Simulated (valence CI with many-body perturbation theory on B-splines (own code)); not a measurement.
## At44+: E2, M1 decay

Computed by configuration interaction combined with many-body perturbation theory (CI+MBPT): five valence electrons over a frozen Dirac-Fock core [Kr], a basis of 7 s, 7 p, 8 d, 6 f, 4 g, 1 h functions for each j, with the one-electron correlation potential Σ1, the two-electron term Σ2, the three-electron term Σ3, Breit, model QED; selected CI, second order for the rest, scaled by the run's own slope (own B-spline code, finite nucleus).

The last digits are not significant, and no measured levels were compared; by estimate large intervals hold to a few tenths of a per cent, small ones and those within an open d or f shell to about a per cent. The list stops below the first excitations out of the core.

Lines 1 to 50 of 120 in falling wavelength, among levels below 1294800 cm⁻¹, chosen from the decays that carry over 1 % of a level's rate. Wavelengths and rates use the calculated energies. Electric multipoles are in the length gauge, E1 and E2 with the static RPA response of the core. Weak lines are less certain than strong ones. Lines between different terms over intervals too small for the method are left out, as are lines whose strength nearly cancels. The highest levels of a list are the least certain. Branching is blank where the lifetime is uncertain.

Levels are named by their leading jj configuration (3d3/2^4 stands for four electrons in 3d with j = 3/2), which in mixed levels can hold well under half, so a name can repeat and another be missing. Letters in brackets count levels of one name in rising energy.

| λ vac (Å) | Upper | Lower | Type | A (s⁻¹) | Branch % |
| --- | --- | --- | --- | --- | --- |
| 10550 | (4d3/2^3 4d5/2^2) J=11/2 | (4d3/2^3 4d5/2^2) J=7/2 [a] | E2 | 3.03e-07 |  |
| 5719 | (4d3/2^3 4d5/2^2) J=9/2 | (4d3/2^3 4d5/2^2) J=11/2 | M1 | 4.11e+01 | 10.9 |
| 3708 | (4d3/2^3 4d5/2^2) J=9/2 | (4d3/2^3 4d5/2^2) J=7/2 [a] | M1 | 1.76e+02 | 46.7 |
| 2935 | (4d3/2^3 4d5/2^2) J=5/2 [b] | (4d3/2^3 4d5/2^2) J=3/2 [a] | M1 | 2.72e+02 | 2.2 |
| 2115 | (4d3/2^3 4d5/2^2) J=1/2 | (4d3/2^3 4d5/2^2) J=3/2 [a] | M1 | 2.14e+03 | 80.3 |
| 1785 | (4d3/2^3 4d5/2^2) J=7/2 [b] | (4d3/2^3 4d5/2^2) J=7/2 [a] | M1 | 3.26e+02 | 2.6 |
| 1396 | (4d3/2^2 4d5/2^3) J=9/2 [c] | (4d3/2^2 4d5/2^3) J=9/2 [b] | M1 | 2.17e+03 | 1.1 |
| 1233 | (4d3/2^3 4d5/2^2) J=3/2 [b] | (4d3/2^3 4d5/2^2) J=5/2 [b] | M1 | 9.32e+02 | 1.9 |
| 1183 | (4d3/2^3 4d5/2^2) J=5/2 [b] | (4d3/2^3 4d5/2^2) J=5/2 [a] | M1 | 4.13e+03 | 33.7 |
| 904.2 | (4d3/2^2 4d5/2^3) J=3/2 [c] | (4d3/2^2 4d5/2^3) J=5/2 [c] | M1 | 4.89e+03 | 2.3 |
| 868.3 | (4d3/2^3 4d5/2^2) J=3/2 [b] | (4d3/2^3 4d5/2^2) J=3/2 [a] | M1 | 2.75e+03 | 5.6 |
| 612.4 | (4d3/2^2 4d5/2^3) J=5/2 [d] | (4d3/2^2 4d5/2^3) J=5/2 [b] | M1 | 8.86e+03 | 2.5 |
| 603.8 | (4d3/2^3 4d5/2^2) J=3/2 [b] | (4d3/2^3 4d5/2^2) J=5/2 [a] | M1 | 2.13e+03 | 4.3 |
| 538.1 | (4d3/2^2 4d5/2^3) J=1/2 [a] | (4d3/2^3 4d5/2^2) J=3/2 [b] | M1 | 4.34e+04 | 5.8 |
| 515.3 | (4d3/2^2 4d5/2^3) J=3/2 [a] | (4d3/2^3 4d5/2^2) J=3/2 [b] | M1 | 1.96e+04 | 1.9 |
| 506.8 | (4d3/2^2 4d5/2^3) J=5/2 [b] | (4d3/2^3 4d5/2^2) J=3/2 [b] | M1 | 2.51e+04 | 4.4 |
| 500.4 | (4d3/2^2 4d5/2^3) J=5/2 [d] | (4d3/2^2 4d5/2^3) J=7/2 [a] | M1 | 9.90e+03 | 2.7 |
| 428.4 | (4d3/2^2 4d5/2^3) J=5/2 [c] | (4d3/2^3 4d5/2^2) J=3/2 [b] | M1 | 1.33e+05 | 18.6 |
| 425.8 | (4d3/2^2 4d5/2^3) J=3/2 [b] | (4d3/2^3 4d5/2^2) J=3/2 [b] | M1 | 2.84e+03 | 1.0 |
| 421.5 | (4d3/2^2 4d5/2^3) J=9/2 [a] | (4d3/2^3 4d5/2^2) J=7/2 [b] | M1 | 5.12e+04 | 12.7 |
| 413.5 | (4d3/2^2 4d5/2^3) J=7/2 [a] | (4d3/2^3 4d5/2^2) J=5/2 [b] | M1 | 9.36e+04 | 15.5 |
| 412.7 | (4d3/2^2 4d5/2^3) J=5/2 [a] | (4d3/2^3 4d5/2^2) J=3/2 [a] | M1 | 2.28e+04 | 2.1 |
| 403.4 | (4d3/2 4d5/2^4) J=3/2 [a] | (4d3/2^2 4d5/2^3) J=1/2 [b] | M1 | 2.06e+04 | 1.5 |
| 402.9 | (4d3/2^2 4d5/2^3) J=5/2 [a] | (4d3/2^3 4d5/2^2) J=7/2 [a] | M1 | 6.98e+04 | 6.5 |
| 396.4 | (4d3/2^3 4d5/2^2) J=5/2 [a] | (4d3/2^4 4d5/2) J=5/2 | M1 | 5.19e+05 | 100.0 |
| 394.1 | (4d3/2^2 4d5/2^3) J=1/2 [a] | (4d3/2^3 4d5/2^2) J=1/2 | M1 | 2.10e+05 | 27.8 |
| 392.3 | (4d3/2^2 4d5/2^3) J=7/2 [a] | (4d3/2^3 4d5/2^2) J=9/2 | M1 | 1.36e+05 | 22.5 |
| 388.4 | (4d3/2^2 4d5/2^3) J=1/2 [b] | (4d3/2^3 4d5/2^2) J=3/2 [b] | M1 | 1.47e+04 | 2.8 |
| 383.5 | (4d3/2^2 4d5/2^3) J=11/2 | (4d3/2^3 4d5/2^2) J=9/2 | M1 | 5.88e+04 | 14.5 |
| 381.8 | (4d3/2^2 4d5/2^3) J=3/2 [a] | (4d3/2^3 4d5/2^2) J=1/2 | M1 | 4.97e+04 | 4.8 |
| 381.3 | (4d3/2 4d5/2^4) J=7/2 [a] | (4d3/2^2 4d5/2^3) J=5/2 [c] | M1 | 9.65e+04 | 8.6 |
| 381.1 | (4d3/2^2 4d5/2^3) J=5/2 [b] | (4d3/2^3 4d5/2^2) J=7/2 [b] | M1 | 6.05e+04 | 10.5 |
| 375.5 | (4d3/2^2 4d5/2^3) J=9/2 [a] | (4d3/2^3 4d5/2^2) J=9/2 | M1 | 4.90e+03 | 1.2 |
| 375.4 | (4d3/2 4d5/2^4) J=5/2 [a] | (4d3/2^2 4d5/2^3) J=3/2 [a] | M1 | 1.17e+05 | 7.1 |
| 373.6 | (4d3/2 4d5/2^4) J=9/2 | (4d3/2^2 4d5/2^3) J=7/2 [c] | M1 | 7.83e+04 | 9.8 |
| 367.7 | (4d3/2 4d5/2^4) J=3/2 [a] | (4d3/2^2 4d5/2^3) J=5/2 [c] | M1 | 1.08e+05 | 7.8 |
| 363.8 | (4d3/2 4d5/2^4) J=7/2 [a] | (4d3/2^2 4d5/2^3) J=9/2 [b] | M1 | 8.92e+04 | 8.0 |
| 363.4 | (4d3/2^2 4d5/2^3) J=3/2 [a] | (4d3/2^3 4d5/2^2) J=5/2 [b] | M1 | 1.79e+05 | 17.3 |
| 359.4 | (4d3/2^2 4d5/2^3) J=11/2 | (4d3/2^3 4d5/2^2) J=11/2 | M1 | 3.47e+05 | 85.5 |
| 359.2 | (4d3/2^2 4d5/2^3) J=5/2 [b] | (4d3/2^3 4d5/2^2) J=5/2 [b] | M1 | 2.08e+05 | 36.1 |
| 354.8 | (4d3/2^2 4d5/2^3) J=7/2 [a] | (4d3/2^3 4d5/2^2) J=7/2 [a] | M1 | 2.18e+05 | 36.1 |
| 352.4 | (4d3/2^2 4d5/2^3) J=9/2 [a] | (4d3/2^3 4d5/2^2) J=11/2 | M1 | 1.35e+05 | 33.5 |
| 352.3 | (4d3/2 4d5/2^4) J=5/2 [b] | (4d3/2^2 4d5/2^3) J=7/2 [c] | M1 | 5.51e+04 | 6.2 |
| 350.8 | (4d3/2 4d5/2^4) J=11/2 | (4d3/2^2 4d5/2^3) J=9/2 [b] | M1 | 8.03e+04 | 9.1 |
| 349.8 | (4d3/2^2 4d5/2^3) J=9/2 [b] | (4d3/2^3 4d5/2^2) J=7/2 [b] | M1 | 6.16e+04 | 9.1 |
| 341.6 | (4d3/2^2 4d5/2^3) J=5/2 [a] | (4d3/2^3 4d5/2^2) J=5/2 [a] | M1 | 9.74e+05 | 91.1 |
| 341.0 | (4d3/2^2 4d5/2^3) J=7/2 [b] | (4d3/2^3 4d5/2^2) J=7/2 [b] | M1 | 7.01e+04 | 34.0 |
| 341.0 | (4d3/2^2 4d5/2^3) J=9/2 [a] | (4d3/2^3 4d5/2^2) J=7/2 [a] | M1 | 2.13e+05 | 52.6 |
| 336.9 | (4d3/2^3 4d5/2^2) J=7/2 [a] | (4d3/2^4 4d5/2) J=5/2 | M1 | 2.48e+05 | 99.6 |
| 335.2 | (4d3/2 4d5/2^4) J=7/2 [a] | (4d3/2^2 4d5/2^3) J=5/2 [b] | M1 | 1.80e+05 | 16.1 |

Cost: the run behind this took 8.6 min (wall time) on one thread of Intel Xeon at 2.3 GHz. The host was shared, so the time is rough.
